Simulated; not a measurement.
Species: the neptunium ion Np30+. Configuration: [Kr] 4d10 4f14 5s2 5p1.

All-electron calculation, Dirac Kohn-Sham, relativistic LDA (MacDonald-Vosko exchange, VWN5 correlation), spin-unpolarised, spherical densities, finite nucleus; open shells fill j = l - 1/2 first; Fermi nuclear charge, rms radius 5.7436 fm. Program: a radial shooting solver on a logarithmic mesh with Libxc functionals.

Energy parts (eV):
part                       energy
total                  -772255.15
kinetic                 947281.11
electron-nucleus      -1941018.82
Hartree                 231532.42
exchange-correlation    -10049.87

Orbitals (lengths in bohr, moments of r in powers of bohr; <r^-3> diverges for s and p1/2; r(90%) holds 90 % of the orbital's charge):
1s1/2: occ. 2; eigenvalue (eV) -118672.7; <r> 0.01351; r(90%) 0.0250; small-component weight 1.29e-01
2s1/2: occ. 2; eigenvalue (eV) -22975.90; <r> 0.05587; r(90%) 0.0884; small-component weight 3.06e-02
2p1/2: occ. 2; eigenvalue (eV) -22228.46; <r> 0.04516; r(90%) 0.0765; small-component weight 3.08e-02
2p3/2: occ. 4; eigenvalue (eV) -18250.95; <r^-3> 36390; <r> 0.05545; r(90%) 0.0901; small-component weight 2.60e-02
3s1/2: occ. 2; eigenvalue (eV) -6445.727; <r> 0.1452; r(90%) 0.214; small-component weight 1.06e-02
3p1/2: occ. 2; eigenvalue (eV) -6100.050; <r> 0.1362; r(90%) 0.206; small-component weight 1.05e-02
3p3/2: occ. 4; eigenvalue (eV) -5176.820; <r^-3> 9104; <r> 0.1547; r(90%) 0.232; small-component weight 9.12e-03
3d3/2: occ. 4; eigenvalue (eV) -4623.170; <r^-3> 1630; <r> 0.1331; r(90%) 0.207; small-component weight 9.02e-03
3d5/2: occ. 6; eigenvalue (eV) -4435.145; <r^-3> 1248; <r> 0.1385; r(90%) 0.214; small-component weight 8.67e-03
4s1/2: occ. 2; eigenvalue (eV) -2248.827; <r> 0.3132; r(90%) 0.448; small-component weight 3.92e-03
4p1/2: occ. 2; eigenvalue (eV) -2090.776; <r> 0.3107; r(90%) 0.450; small-component weight 3.83e-03
4p3/2: occ. 4; eigenvalue (eV) -1843.214; <r^-3> 2478; <r> 0.3458; r(90%) 0.498; small-component weight 3.28e-03
4d3/2: occ. 4; eigenvalue (eV) -1589.132; <r^-3> 420.7; <r> 0.3399; r(90%) 0.502; small-component weight 3.09e-03
4d5/2: occ. 6; eigenvalue (eV) -1542.682; <r^-3> 314.3; <r> 0.3500; r(90%) 0.516; small-component weight 2.96e-03
4f5/2: occ. 6; eigenvalue (eV) -1207.365; <r^-3> 80.03; <r> 0.3327; r(90%) 0.510; small-component weight 2.65e-03
4f7/2: occ. 8; eigenvalue (eV) -1194.693; <r^-3> 74.96; <r> 0.3374; r(90%) 0.516; small-component weight 2.60e-03
5s1/2: occ. 2; eigenvalue (eV) -1061.206; <r> 0.6044; r(90%) 0.843; small-component weight 1.55e-03
5p1/2: occ. 1; eigenvalue (eV) -993.3665; <r> 0.6162; r(90%) 0.864; small-component weight 1.48e-03
5p3/2: occ. 0; eigenvalue (eV) -915.3328; <r^-3> 809.2; <r> 0.6674; r(90%) 0.933; small-component weight 1.34e-03
5d3/2: occ. 0; eigenvalue (eV) -808.1015; <r^-3> 133.2; <r> 0.6929; r(90%) 0.979; small-component weight 1.23e-03
5d5/2: occ. 0; eigenvalue (eV) -793.3837; <r^-3> 100.9; <r> 0.7066; r(90%) 0.997; small-component weight 1.20e-03
6s1/2: occ. 0; eigenvalue (eV) -624.5579; <r> 0.9985; r(90%) 1.37; small-component weight 8.32e-04

The highest occupied level is 5p1/2 at -993.37 eV. The electron density at the nucleus is 6.636e+06 e/bohr^3. The density falls to 0.001 e/bohr^3 at r = 1.33 bohr. For comparison, the ionisation energy in NIST's Atomic Spectra Database is 1020 eV (theoretical). In exact Kohn-Sham theory the highest level is minus the ionisation energy; the functional's error, spin-orbit coupling or QED terms that a run lacks, the filling of open shells and the uncertainty of a tabulated value can all part the two.

Beside tabulated values, note that spin-unpolarised runs miss the spin-polarisation part of the exchange energy of open shells.

The run behind this took 0.13 s on one thread (processor not recorded).
